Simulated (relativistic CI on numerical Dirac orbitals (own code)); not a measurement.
Electric-dipole lines of Fr³¹⁺

Computed by Dirac-Coulomb-Breit CI, KLI orbitals optimised for each configuration, a model potential for QED, unscaled Slater integrals (own radial code, finite nucleus).

CI space (outside the closed core [Ar] 3d10): 4s²4p⁶4d¹⁰4f¹⁰, 4s²4p⁶4d¹⁰4f⁹5s, 4s²4p⁶4d⁹4f¹¹, 4s²4p⁶4d¹⁰4f⁸5s², 4s²4p⁶4d¹⁰4f⁹5p, 4s²4p⁶4d⁸4f¹², 4s²4p⁶4d¹⁰4f⁸5s5p, 4s²4p⁵4d¹⁰4f¹¹, 4s²4p⁶4d⁹4f¹⁰5s, 4s4p⁶4d¹⁰4f¹¹, 4s²4p⁴4d¹⁰4f¹², 4s²4p⁶4d¹⁰4f⁹6s, 4p⁶4d¹⁰4f¹², 4s4p⁶4d⁹4f¹², 4s4p⁵4d¹⁰4f¹². Levels of other configurations are missing.

```csv
λ vac (Å),Lower,Upper,A (s⁻¹),log gf,S velocity/length
65.474,4s²4p⁶4d¹⁰4f¹⁰ ⁵I8 [1],4s²4p⁶4d¹⁰4f⁹5s ⁵K°9 [257],1.03e+06,-4.90,0.84
67.831,4s²4p⁶4d¹⁰4f¹⁰ ³M10 [21],4s²4p⁶4d¹⁰4f⁹5s ³M°10 [371],3.65e+06,-4.28,0.75
69.024,4s²4p⁶4d¹⁰4f¹⁰ ⁵I7 [4],4s²4p⁶4d¹⁰4f⁹5s ⁵K°8 [225],1.27e+06,-4.81,0.28
71.197,4s²4p⁶4d¹⁰4f¹⁰ ³H6 [5],4s²4p⁶4d¹⁰4f⁹5s ⁵H°7 [176],9.79e+05,-4.95,0.38
72.071,4s²4p⁶4d¹⁰4f¹⁰ ³K8 [8],4s²4p⁶4d¹⁰4f⁹5s ³M°9 [187],1.01e+06,-4.82,0.24
73.749,4s²4p⁶4d¹⁰4f¹⁰ ³H5 [46],4s²4p⁶4d¹⁰4f⁹5s ³I°6 [291],4.05e+06,-4.37,0.79
74.548,4s²4p⁶4d¹⁰4f¹⁰ ³G5 [2],4s²4p⁶4d¹⁰4f⁹5s ⁷H°5 [122],1.21e+06,-4.95,0.55
74.855,4s²4p⁶4d¹⁰4f¹⁰ ⁵I5 [9],4s²4p⁶4d¹⁰4f⁹5s ⁵I°5 [147],2.23e+06,-4.69,0.51
75.678,4s²4p⁶4d¹⁰4f¹⁰ ³F4 [6],4s²4p⁶4d¹⁰4f⁹5s ⁵P°3 [129],1.89e+06,-4.95,0.20
76.074,4s²4p⁶4d¹⁰4f¹⁰ ³F4 [7],4s²4p⁶4d¹⁰4f⁹5s ⁵P°3 [129],2.54e+06,-4.81,1.09
76.371,4s²4p⁶4d¹⁰4f¹⁰ ³G5 [2],4s²4p⁶4d¹⁰4f⁹5s ³G°5 [113],3.41e+06,-4.48,0.95
76.802,4s²4p⁶4d¹⁰4f¹⁰ ¹N10 [61],4s²4p⁶4d¹⁰4f⁹5s ³M°10 [275],3.63e+06,-4.17,0.68
76.958,4s²4p⁶4d¹⁰4f¹⁰ ³L9 [15],4s²4p⁶4d¹⁰4f⁹5s ³M°10 [138],1.67e+06,-4.51,0.22
77.003,4s²4p⁶4d¹⁰4f¹⁰ ⁵I8 [1],4s²4p⁶4d¹⁰4f⁹5s ⁷H°8 [108],7.96e+05,-4.92,0.80
78.147,4s²4p⁶4d¹⁰4f¹⁰ ³M10 [21],4s²4p⁶4d¹⁰4f⁹5s ³M°10 [138],2.16e+06,-4.38,0.35
78.347,4s²4p⁶4d¹⁰4f¹⁰ ¹N10 [61],4s²4p⁶4d¹⁰4f⁹5s ¹O°11 [239],2.62e+06,-4.26,0.30
78.643,4s²4p⁶4d¹⁰4f¹⁰ ³F4 [7],4s²4p⁶4d¹⁰4f⁹5s ³G°5 [113],1.70e+06,-4.76,1.21
78.976,4s²4p⁶4d¹⁰4f¹⁰ ³F4 [7],4s²4p⁶4d¹⁰4f⁹5s ³F°4 [112],2.08e+06,-4.76,1.42
81.007,4s²4p⁶4d¹⁰4f¹⁰ ⁵G6 [12],4s²4p⁶4d¹⁰4f⁹5s ⁵G°6 [111],1.33e+06,-4.77,1.43
81.147,4s²4p⁶4d¹⁰4f¹⁰ ⁵G6 [12],4s²4p⁶4d¹⁰4f⁹5s ⁵F°5 [110],3.38e+06,-4.44,0.31
```

Terms are leading LS components. Brackets give the number of a level in order of energy, since labels repeat. The list gives strong lines, with weight on those to low levels, among the lowest 400 of 9409 levels, so that lines to higher ones, which can be the strongest, are missing. Levels whose partners in the same complex of configurations lie outside the list can be far off, and so can their lines. Rates are taken at the computed energies, electric ones in the length gauge. A velocity-to-length ratio far from 1 marks an uncertain rate.

At this charge energies of transitions that change n are usually good to better than 1 %, and those within a shell (Δn = 0) to a few per cent. Terms inside the open d or f shell come out 10 to 20 % too wide with unscaled integrals.

LS names give the leading component of a level, which can be under half, so a name can repeat, a term be missing and a line seem to break the LS rules.

Timing: the run behind this took 17 s (wall time) on one thread (processor not recorded).
